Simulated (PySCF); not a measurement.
Identify the unknown among the candidates.

All candidates are C7H10OSi.

| technique | computed result |
| --- | --- |
| UV, first state | lowest singlet excitation: 5.40 eV (230 nm, f = 0.000) [TDDFT wB97X-D/def2-SVPD] |
| Valence photoelectron | vertical ionisation energy: 9.06 eV [ΔSCF wB97X-D/def2-SVPD] |
| XPS | Si2p3/2 107.2, C1s 290.1 (×2), C1s 290.2, C1s 290.3 (×2), C1s 290.3, C1s 292.2, O1s 537.8, Si1s 1847.1 eV [ΔSCF SCAN, pcX-2 on the ionised atom, pcseg-1 elsewhere, spin-free X2C, 2p3/2 from a spin–orbit splitting computed afterwards within the 2p shell] |
| Polarisability | 109.0 au [wB97X-D/def2-SVPD] |
| 1H NMR | chemical shifts (computed TMS as zero) by class: 7.65 (2 H), 7.58 (2 H), 7.48 (1 H), 4.56 (2 H), 4.06 (3 H) ppm [GIAO HF/pcSseg-1] |
| UV, strongest line | among the 10 lowest singlet transitions: S4 at 6.94 eV (179 nm, f = 0.610) [TDDFT wB97X-D/def2-SVPD] |
| NMR, other nuclei | isotropic shieldings of nuclei other than C and H, by class: 335 (1 O), 432 (1 Si) ppm [GIAO HF/pcSseg-1] |
| Rotational structure | rotational constants A, B, C: 2.921, 0.802, 0.758 GHz [PBE0-D3(BJ)/def2-SVP] |
| 13C NMR | chemical shifts (computed TMS as zero) by class: 147.0 (1 C), 136.3 (2 C), 135.6 (1 C), 135.6 (2 C), 62.9 (1 C) ppm [GIAO HF/pcSseg-1] |

The electronic properties come from PySCF, for the isolated species, density fitting. Levels stand in brackets. Isolated species at its PBE0-D3(BJ)/def2-SVP geometry (one conformer only). Each NMR value is the plain mean over a class of atoms that symmetry, rotation or inversion makes alike.

Question: Which candidate is it?
A. `[SiH3]OCc1ccccc1`
B. `C#C[SiH2]O/C=C\CC=C`
C. `Cc1ccc(O[SiH3])cc1`
D. `c1coc([C@@H]2CC[SiH2]2)c1`
E. `C[SiH2]Oc1ccccc1`

Answer: A. It is `[SiH3]OCc1ccccc1`. Numbering: `[SiH3:1][O:2][CH2:3][c:4]1[cH:5][cH:6][cH:7][cH:8][cH:9]1`. Its formula, C7H10OSi, gives 4 degrees of unsaturation: 1 ring and 3 π bonds in the structure found (Kekulé form). 7 carbons fall into 5 classes; from least to most shielded: substituted aromatic carbon [C4] (147.0 ppm), aromatic CH carbon [C6/C8] (136.3 ppm, 2 C), aromatic CH carbon [C7] (135.6 ppm), aromatic CH carbon [C5/C9] (135.6 ppm, 2 C, up to 3.3 ppm apart in this geometry), chain sp3 carbon bound to oxygen [C3] (62.9 ppm). Hydrogen classes from least to most shielded: 2 H on the ortho carbons, C5/C9 (7.65 ppm, a mean of values up to 0.7 ppm apart in this geometry), 2 H on the meta carbons, C6/C8 (7.58 ppm), 1 H on the para carbon, C7 (7.48 ppm), 2 H on an sp3 carbon bound to oxygen, C3 (4.56 ppm, a mean of values up to 0.7 ppm apart in this geometry), 3 H on an oxygen-bound silicon, Si1 (4.06 ppm). The other shieldings belong to: 335 ppm, silyl ether oxygen [O2]; 432 ppm, oxygen-bound silicon [Si1]. The core levels belong to: Si2p3/2 107.2 eV, oxygen-bound silicon [Si1]; C1s 290.1 eV, aromatic CH carbon [C5/C9]; C1s 290.2 eV, aromatic CH carbon [C7]; C1s 290.3 eV, aromatic CH carbon [C6/C8]; C1s 290.3 eV, substituted aromatic carbon [C4]; C1s 292.2 eV, sp3 carbon bound to oxygen [C3]; O1s 537.8 eV, silyl ether oxygen [O2]; Si1s 1847.1 eV, oxygen-bound silicon [Si1]. One atom of each topological class was ionised and stands for its class. The hole state at 290.3 eV has ⟨S²⟩ = 0.84 against 0.75, so that value is less sure. The hole state at 290.1 eV has ⟨S²⟩ = 0.83 against 0.75, so that value is less sure. The hole state at 290.3 eV has ⟨S²⟩ = 0.84 against 0.75, so that value is less sure. The hole state at 290.2 eV has ⟨S²⟩ = 0.83 against 0.75, so that value is less sure. The first electron is taken from the HOMO, whose largest Löwdin shares are 0.22 on an aromatic CH carbon, 0.22 on the substituted aromatic carbon and 0.12 on each of 2 atoms of one kind (aromatic CH carbon). The optimised geometry has point group C1 and is an asymmetric top.

The others, at the same levels:
- `c1coc([C@@H]2CC[SiH2]2)c1` fails: its computed lowest singlet excitation is 5.73 eV (216 nm, f = 0.333) (against 5.40 eV), vertical ionisation energy is 7.91 eV (against 9.06 eV) and rotational constant A is 3.627 GHz (against 2.921 GHz).
- `C[SiH2]Oc1ccccc1` fails: its computed 13C shifts are 164.5 (1 C), 139.6 (2 C), 126.1 (1 C), 122.3 (2 C), -2.9 (1 C) ppm, 1H shifts are 7.55 (2 H), 7.06 (1 H), 7.04 (2 H), 4.61 (2 H), 0.53 (3 H) ppm and lowest singlet excitation is 5.23 eV (237 nm, f = 0.023) (against 5.40 eV).
- `C#C[SiH2]O/C=C\CC=C` fails: it has 7 carbon classes against 5; its computed 13C shifts are 148.8 (1 C), 144.5 (1 C), 121.1 (1 C), 117.7 (1 C), 110.9 (1 C), 83.1 (1 C), 27.8 (1 C) ppm, 1H shifts are 6.41 (1 H), 5.87 (1 H), 5.30 (1 H), 5.14 (1 H), 4.58 (1 H), 4.40 (2 H), 2.93 (1 H), 2.80 (2 H) ppm and lowest singlet excitation is 5.77 eV (215 nm, f = 0.005) (against 5.40 eV).
- `Cc1ccc(O[SiH3])cc1` fails: its computed 13C shifts are 161.4 (1 C), 139.1 (2 C), 135.6 (1 C), 122.5 (2 C), 20.1 (1 C) ppm, 1H shifts are 7.40 (2 H), 6.98 (2 H), 4.56 (3 H), 2.38 (3 H) ppm and lowest singlet excitation is 5.09 eV (243 nm, f = 0.027) (against 5.40 eV).

Each candidate is one conformer, not necessarily the lowest. Dipoles, sizes and rotational constants follow the conformer. The torsions of the flexible species, by atom-mapped SMILES:
- `[SiH3:1][O:2][CH2:3][c:4]1[cH:5][cH:6][cH:7][cH:8][cH:9]1`: Si1–O2–C3–C4 -65°, O2–C3–C4–C5 -44°
- `[cH:1]1[cH:2][o:3][c:4]([C@@H:5]2[CH2:6][CH2:7][SiH2:8]2)[cH:9]1`: O3–C4–C5–C6 52°
- `[CH3:1][SiH2:2][O:3][c:4]1[cH:5][cH:6][cH:7][cH:8][cH:9]1`: C1–Si2–O3–C4 -178°, Si2–O3–C4–C5 178°
- `[CH:1]#[C:2][SiH2:3][O:4]/[CH:5]=[CH:6]\[CH2:7][CH:8]=[CH2:9]`: C2–Si3–O4–C5 -46°, Si3–O4–C5–C6 -161°, C5–C6–C7–C8 -115°, C6–C7–C8–C9 -119°
- `[CH3:1][c:2]1[cH:3][cH:4][c:5]([O:6][SiH3:7])[cH:8][cH:9]1`: C4–C5–O6–Si7 180°

Time and hardware: 12 timed runs behind this (inputs of 19 atoms) needed 34 s to 13 min of wall time each (median 5.5 min), on one thread of AMD EPYC or Arm Neoverse N1. Among them: HF/pcSseg-1 NMR shielding (4 runs), 34 to 41 s each; TDDFT wB97X-D/def2-SVPD (5 runs), 4.5 to 13 min each; PBE0-D3(BJ)/def2-SVP geometry optimisation (2 runs), 5.5 to 12 min each. This isn't a like-for-like benchmark. The hosts were shared, so the times are rough.
